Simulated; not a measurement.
Results of a calculation; reference values are marked as such.
Correlation energies from several functionals, in hartree. Species: Tb4+ [Xe] 4f7; Rn3+ [Hg] 6p3. Level of theory: non-relativistic Kohn-Sham, LDA (Slater exchange, Perdew-Wang correlation), spin-polarised, spherical densities, point nucleus (a radial shooting solver on a logarithmic mesh with Libxc functionals). Every spin shell is full or empty, so the densities are truly spherical. Functionals are evaluated on that one density, not self-consistently.

functional     Tb4+     Rn3+
PW92        -6.2279  -8.8252
VWN5        -6.2545  -8.8611
PZ          -6.2207  -8.8319
PBE         -3.5448  -5.1949
LYP         -3.2442  -4.5522
PW91        -3.8248  -5.5767
AM05        -5.8393  -8.3303
OP (B88)    -3.1740  -4.4645
TPSS        -3.5460  -5.1903
revTPSS     -3.5789  -5.2313
r2SCAN      -3.5870  -5.2435

Time and hardware: of two timed runs behind this, the shorter needed 0.34 s of wall time and the longer 0.42 s, on one thread (processor not recorded).
